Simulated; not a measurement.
Someone proposes this structure and relaxes it. CrH, multiplicity 4.

```xyz
2

Cr    -0.0090    -0.0013    -0.8751
H      0.0090     0.0013     0.8751
```
Charge 0, spin multiplicity 4.

Level of theory: r2SCAN/def2-TZVP, unrestricted as run.

After 4 energy evaluations the energy has fallen by 1.75 kcal/mol and the intended bonds are there. The end point (C∞v): minimum.

Final geometry:
```xyz
2

Cr    -0.0083    -0.0012    -0.8103
H      0.0083     0.0012     0.8103
```

At this level the state lies 36.5 kcal/mol above the end found at multiplicity 6. <S²> is 4.73 against 3.75 for a pure state, so the energy is that of a mixture of spin states. Bonds are judged by distance (1.2 times the sum of covalent radii, 1.32 for bridging hydrogen, 1.5 where pieces are held stiffly; atoms across a flat four-ring of two O, N, S or halogen bridges, and doubly bridged s-block atoms, are not joined).
